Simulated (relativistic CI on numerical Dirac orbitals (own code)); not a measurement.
## Calculated levels, Bk24+

Computed by Dirac-Coulomb-Breit CI, orbitals from a KLI potential per configuration, model QED, unscaled Slater integrals (own radial code, finite nucleus).

Configurations in the expansion (outside the closed core [Kr] 4d10 4f14): 5s²5p⁶5d⁵, 5s²5p⁶5d⁴5f, 5s²5p⁵5d⁶, 5s²5p⁶5d⁴6p, 5s²5p⁶5d³5f6s, 5s²5p⁶5d³6s6p, 5s²5p⁶5d³6s², 5s²5p⁶5d²5f6s², 5s²5p⁶5d²6s²6p, 5p⁶5d⁷, 5p⁵5d⁸. Double excitations out of closed p, d and f shells are left out; levels of such configurations are missing from the list, as are those of other unlisted configurations, and high levels can miss mixing partners.

The lowest level is 5s²5p⁶5d⁵ ⁴P5/2, with 27 % of that term; Hund's rules for 5s²5p⁶5d⁵ give ⁶S with J = 5/2, of which the calculation keeps J, while another term leads.

| No. | Configuration | Term | J | E (cm⁻¹) | % | Next component (%) | Lifetime (s) | jj configuration (%) |
| --- | --- | --- | --- | --- | --- | --- | --- | --- |
| 1 | 5s²5p⁶5d⁵ | ⁴P | 5/2 | 0 | 27 | 23 ²D |  | 5d5/2 (95) |
| 2 | 5s²5p⁶5d⁵ | ⁶S | 5/2 | 90108 | 37 | 22 ²F | 3.86e-05 | 5d3/2^3 5d5/2^2 (91) |
| 3 | 5s²5p⁶5d⁵ | ⁴G | 7/2 | 116762 | 34 | 24 ²F | 7.25e-05 | 5d3/2^3 5d5/2^2 (99) |
| 4 | 5s²5p⁶5d⁵ | ⁴D | 3/2 | 119390 | 40 | 30 ⁴P | 3.08e-05 | 5d3/2^3 5d5/2^2 (98) |
| 5 | 5s²5p⁶5d⁵ | ²H | 11/2 | 122173 | 43 | 35 ⁴G |  | 5d3/2^3 5d5/2^2 (99) |
| 6 | 5s²5p⁶5d⁵ | ⁴G | 9/2 | 131384 | 31 | 29 ²G | 1.50e-02 | 5d3/2^3 5d5/2^2 (96) |
| 7 | 5s²5p⁶5d⁵ | ⁴D | 5/2 | 137887 | 30 | 29 ²D | 5.97e-04 | 5d3/2^3 5d5/2^2 (93) |
| 8 | 5s²5p⁶5d⁵ | ⁴P | 1/2 | 143339 | 45 | 28 ²S | 2.35e-03 | 5d3/2^3 5d5/2^2 (90) |
| 9 | 5s²5p⁶5d⁵ | ²F | 7/2 | 148239 | 40 | 32 ²G | 1.17e-03 | 5d3/2^3 5d5/2^2 (97) |
| 10 | 5s²5p⁶5d⁵ | ²D | 3/2 | 179528 | 59 | 22 ⁴F | 2.40e-04 | 5d3/2^3 5d5/2^2 (87) |
| 11 | 5s²5p⁶5d⁵ | ⁶S | 5/2 | 205600 | 31 | 29 ²D | 1.63e-05 | 5d3/2^2 5d5/2^3 (89) |
| 12 | 5s²5p⁶5d⁵ | ⁴D | 7/2 | 223816 | 52 | 41 ⁴G | 3.02e-05 | 5d3/2^2 5d5/2^3 (99) |
| 13 | 5s²5p⁶5d⁵ | ²I | 11/2 | 227155 | 50 | 48 ⁴G | 4.47e-05 | 5d3/2^2 5d5/2^3 (99) |
| 14 | 5s²5p⁶5d⁵ | ⁴G | 9/2 | 230827 | 60 | 36 ²G | 4.50e-05 | 5d3/2^2 5d5/2^3 (96) |
| 15 | 5s²5p⁶5d⁵ | ⁴D | 1/2 | 236976 | 77 | 16 ²S | 2.46e-05 | 5d3/2^2 5d5/2^3 (97) |
| 16 | 5s²5p⁶5d⁵ | ²I | 13/2 | 240272 | 100 |  | 2.14e-04 | 5d3/2^2 5d5/2^3 (100) |
| 17 | 5s²5p⁶5d⁵ | ⁴P | 3/2 | 240929 | 53 | 34 ⁴F | 1.62e-05 | 5d3/2^2 5d5/2^3 (97) |
| 18 | 5s²5p⁶5d⁵ | ²F | 5/2 | 244394 | 42 | 31 ⁴D | 3.00e-05 | 5d3/2^2 5d5/2^3 (97) |
| 19 | 5s²5p⁶5d⁵ | ²H | 9/2 | 256777 | 52 | 47 ⁴F | 2.39e-05 | 5d3/2^2 5d5/2^3 (100) |
| 20 | 5s²5p⁶5d⁵ | ²G | 7/2 | 262322 | 61 | 35 ²F | 8.22e-05 | 5d3/2^2 5d5/2^3 (100) |
| 21 | 5s²5p⁶5d⁵ | ⁴F | 5/2 | 263587 | 63 | 26 ²D | 2.34e-05 | 5d3/2^2 5d5/2^3 (98) |
| 22 | 5s²5p⁶5d⁵ | ²D | 3/2 | 268050 | 86 | 11 ⁴D | 5.62e-05 | 5d3/2^2 5d5/2^3 (87) |
| 23 | 5s²5p⁶5d⁵ | ⁴P | 1/2 | 278225 | 41 | 37 ²P | 2.88e-05 | 5d3/2^2 5d5/2^3 (82) |
| 24 | 5s²5p⁶5d⁵ | ²G | 7/2 | 279348 | 46 | 35 ²F | 4.21e-05 | 5d3/2^2 5d5/2^3 (95) |
| 25 | 5s²5p⁶5d⁵ | ²G | 9/2 | 297091 | 78 | 12 ²H | 7.33e-05 | 5d3/2^2 5d5/2^3 (97) |
| 26 | 5s²5p⁶5d⁵ | ²P | 3/2 | 327655 | 74 | 24 ²D | 6.45e-05 | 5d3/2^2 5d5/2^3 (97) |
| 27 | 5s²5p⁶5d⁵ | ²D | 5/2 | 332007 | 62 | 14 ⁴D | 2.39e-05 | 5d3/2^2 5d5/2^3 (73) |
| 28 | 5s²5p⁶5d⁵ | ²F | 5/2 | 342352 | 32 | 26 ⁴P | 1.14e-05 | 5d3/2 5d5/2^4 (78) |
| 29 | 5s²5p⁶5d⁵ | ²F | 7/2 | 359801 | 29 | 29 ⁴F | 1.45e-05 | 5d3/2 5d5/2^4 (99) |
| 30 | 5s²5p⁶5d⁵ | ²D | 3/2 | 365435 | 31 | 30 ⁴D | 1.15e-05 | 5d3/2 5d5/2^4 (97) |

Energies count from the lowest computed level; lifetimes are radiative, by E1, M1, E2, M2, E3 decay to levels of this space only; some are left blank where a channel outside the calculation adds to the decay or the decay crosses a small, uncertain gap. Filled j subshells are mostly left out of the jj labels.

The mean weight of the leading LS term, summed over parents, in these 30 levels is 50 %, and that of the leading jj configuration (from the same eigenvectors) 94 %, so jj coupling describes them better and the LS labels are nominal.

At this charge energies of transitions that change n are usually good to better than 1 %, and those within a shell (Δn = 0) to a few per cent. Terms inside the open d or f shell come out 10 to 20 % too wide with unscaled integrals.

LS names give the leading component of a level, which can be under half, so a name can repeat, a term be missing and a line seem to break the LS rules.

The run behind this took 1 s of wall time on one thread of Intel Xeon 6975P-C (Granite Rapids). The host was shared, so the time is rough.
